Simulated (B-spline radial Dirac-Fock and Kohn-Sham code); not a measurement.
**Characteristic X-ray lines: Cm**

System: atomic curium, configuration [Rn] 5f7 6d1 7s2.

The computed values come from a B-spline atomic structure program: Dirac-Fock (average of configuration) total-energy differences with a finite nucleus, the Breit interaction including its frequency dependence, and self-energy and vacuum-polarisation corrections. A line energy is the difference of two single-hole energies; the list is a selection of electric-dipole transitions between resolved j subshells. No correlation.

| line | energy (keV) | wavelength (Å) | tabulated (keV) | difference (eV) |
| --- | --- | --- | --- | --- |
| K-P3 | 128.211 | 0.096703 | – | – |
| K-P2 | 128.199 | 0.096713 | – | – |
| K-O3 | 127.987 | 0.096872 | – | – |
| K-O2 | 127.915 | 0.096927 | – | – |
| K-N3 | 127.016 | 0.097613 | 127.034 | -18.0 |
| K-N2 | 126.721 | 0.097841 | 126.743 | -22.4 |
| K-M3 | 123.383 | 0.10049 | 123.403 | -20.3 |
| K-M2 | 122.283 | 0.10139 | 122.304 | -21.3 |
| K-L3 | 109.260 | 0.11348 | 109.271 | -11.2 |
| K-L2 | 104.577 | 0.11856 | 104.590 | -12.6 |
| L1-P3 | 24.513 | 0.50578 | – | – |
| L1-P2 | 24.501 | 0.50604 | – | – |

The tabulated energies are for the element in its standard state (xraylib 4.2 line table). The largest relative deviation is 0.02 %.
